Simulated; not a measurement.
```yaml
crystal:
  periodic: [false, false, false]
  atoms:
    - {symbol: C, position_ang: [-3.903419, 1.785636, 1.612108]}
    - {symbol: C, position_ang: [-3.197218, 0.659140, 0.857046]}
    - {symbol: C, position_ang: [-1.670827, 0.784033, 0.875048]}
    - {symbol: C, position_ang: [-0.973353, -0.352010, 0.119876]}
    - {symbol: N, position_ang: [0.482148, -0.232278, 0.109284]}
    - {symbol: C, position_ang: [1.077660, 0.611753, -0.892815]}
    - {symbol: C, position_ang: [2.434769, 1.077358, -0.479056]}
    - {symbol: C, position_ang: [3.201135, 0.271397, 0.313762]}
    - {symbol: C, position_ang: [2.640109, -0.913374, 0.907321]}
    - {symbol: C, position_ang: [1.279840, -1.089140, 0.827365]}
    - {symbol: H, position_ang: [-3.597805, 1.810010, 2.678847]}
    - {symbol: H, position_ang: [-5.005149, 1.668876, 1.582589]}
    - {symbol: H, position_ang: [-3.660533, 2.777465, 1.176949]}
    - {symbol: H, position_ang: [-3.488873, -0.323318, 1.291252]}
    - {symbol: H, position_ang: [-3.549980, 0.635221, -0.198204]}
    - {symbol: H, position_ang: [-1.299071, 0.798688, 1.922851]}
    - {symbol: H, position_ang: [-1.373528, 1.760682, 0.431970]}
    - {symbol: H, position_ang: [-1.232507, -1.326291, 0.583300]}
    - {symbol: H, position_ang: [-1.333680, -0.400353, -0.931717]}
    - {symbol: H, position_ang: [0.392796, 1.451049, -1.113732]}
    - {symbol: H, position_ang: [2.814273, 2.014138, -0.910360]}
    - {symbol: H, position_ang: [4.242725, 0.548847, 0.539530]}
    - {symbol: H, position_ang: [3.251181, -1.613923, 1.489691]}
    - {symbol: H, position_ang: [0.752377, -1.896272, 1.358262]}
    - {symbol: N, position_ang: [1.130944, -0.159858, -2.224377]}
    - {symbol: C, position_ang: [1.880796, -1.047554, -2.583268]}
    - {symbol: N, position_ang: [2.662496, -1.853209, -3.121423]}
    - {symbol: C, position_ang: [2.884470, -3.149542, -3.093793]}
    - {symbol: N, position_ang: [3.158234, -4.297172, -3.128316]}
basis:
  gaussian: {orbitals: def2-TZVP}
magnetization: {spin_polarized: true, initial_magnetization: 2}
hamiltonian: {xc: pbe0, dispersion: d4}
scf: {omitted_lower_state_checks: [starts]}
output: {orbitals: {seedname: orbitals}}
```

```sh
$ dft run in.yaml --threads 4 --pin off --events-out ev --progress --plain --max-ram 6963MiB
```

Does this run fit into the memory that it is given?

No. It has 549 basis functions, and the program plans for 9 GiB where 7 GiB are given.

Timing: the PBE0-D4/def2-TZVP single point behind this (29 atoms in its input) lasted 22 s of wall time on 4 threads of Arm Neoverse V1. The host was shared, and the program was a development build.
